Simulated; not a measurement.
Reactions of Cl2HInSe, SMILES `[Cl][In]([Cl])[SeH]`.

Gas-phase electronic energies from the program, PBE0-D4/def2-TZVP geometries. CCSD(T)/CBS adds triple-zeta CCSD(T) − MP2 to the extrapolated MP2 energy (def2 sets, frozen cores). This one scheme is used for every species. Functionals use def2-TZVPP. Elements past krypton have def2 core potentials. For Br, In, Se outer-core shells are correlated without core-valence functions, which leaves a few kJ/mol of doubt a bond. Scalar relativity is left out up to krypton. One conformer a species, not always the lowest.

```json
{"reaction": "`[Cl][In]([Cl])[SeH]` + H–F → `[F][In]([Cl])[SeH]` + HCl", "ωB97X-V (kJ/mol)": "53", "B97M-V (kJ/mol)": "51", "CCSD(T)/CBS(def2) (kJ/mol)": "61"}
{"reaction": "`[Cl][In]([Cl])[SeH]` + silanol → `[SiH3][O][In]([Cl])[Cl]` + H₂Se", "ωB97X-V (kJ/mol)": "73", "B97M-V (kJ/mol)": "71", "CCSD(T)/CBS(def2) (kJ/mol)": "75"}
{"reaction": "`[Cl][In]([Cl])[SeH]` + H₂ → H₂Se + `[Cl][InH][Cl]`", "ωB97X-V (kJ/mol)": "78", "B97M-V (kJ/mol)": "71", "CCSD(T)/CBS(def2) (kJ/mol)": "90"}
{"reaction": "`[Cl][In]([Cl])[SeH]` + CH₃OH → `C[O][In]([Cl])[Cl]` + H₂Se", "ωB97X-V (kJ/mol)": "91", "B97M-V (kJ/mol)": "87", "CCSD(T)/CBS(def2) (kJ/mol)": "94"}
{"reaction": "`[Cl][In]([Cl])[SeH]` + HBr → `[Cl][In]([Cl])[Br]` + H₂Se", "ωB97X-V (kJ/mol)": "-16", "B97M-V (kJ/mol)": "-17", "CCSD(T)/CBS(def2) (kJ/mol)": "-12"}
{"reaction": "`[Cl][In]([Cl])[SeH]` + CH₄ → `[CH3][In]([Cl])[SeH]` + HCl", "ωB97X-V (kJ/mol)": "125", "B97M-V (kJ/mol)": "135", "CCSD(T)/CBS(def2) (kJ/mol)": "121"}
{"reaction": "`[Cl][In]([Cl])[SeH]` + dimethylamine → `C[N](C)[In]([Cl])[Cl]` + H₂Se", "ωB97X-V (kJ/mol)": "100", "B97M-V (kJ/mol)": "103", "CCSD(T)/CBS(def2) (kJ/mol)": "96"}
{"reaction": "`[Cl][In]([Cl])[SeH]` + H₂ → `[Cl][InH][SeH]` + HCl", "ωB97X-V (kJ/mol)": "86", "B97M-V (kJ/mol)": "83", "CCSD(T)/CBS(def2) (kJ/mol)": "91"}
{"reaction": "`[Cl][In]([Cl])[SeH]` + `BBCl` → `ClBB[SeH]` + `[Cl][InH][Cl]`", "ωB97X-V (kJ/mol)": "10", "B97M-V (kJ/mol)": "-1", "CCSD(T)/CBS(def2) (kJ/mol)": "12"}
{"reaction": "`[Cl][In]([Cl])[SeH]` + `CB(N)Cl` → `CB(Cl)[SeH]` + `[NH2][In]([Cl])[Cl]`", "ωB97X-V (kJ/mol)": "159", "B97M-V (kJ/mol)": "160", "CCSD(T)/CBS(def2) (kJ/mol)": "155"}
```

Largest T1 diagnostic: 0.015, for `C[O][In]([Cl])[Cl]`.

Wall times of runs on species here (2 to 12 atoms): PBE0-D4/def2-TZVPP single point (23 runs), 0.05 to 4.7 s each on 2 to 4 threads, plus one NVIDIA H100 GPU for one of the runs; wB97X-V/def2-TZVPP single point (23 runs), 0.15 to 13 s each on 2 to 4 threads, plus one NVIDIA H100 GPU for one of the runs; CCSD(T)/def2-TZVPP single point (23 runs), 0.1 s to 3.8 min each on 2 to 4 threads, plus one NVIDIA H100 GPU for 2 of the runs; PBE0-D4/def2-TZVP vibrational analysis (23 runs), 0.15 s to 2.7 min each on 2 to 4 threads, plus one NVIDIA H100 GPU for one of the runs. They ran on various AMD EPYC and Arm Neoverse processors (where recorded). Some hosts and some GPUs were shared, so the times are rough. The program was a development build.
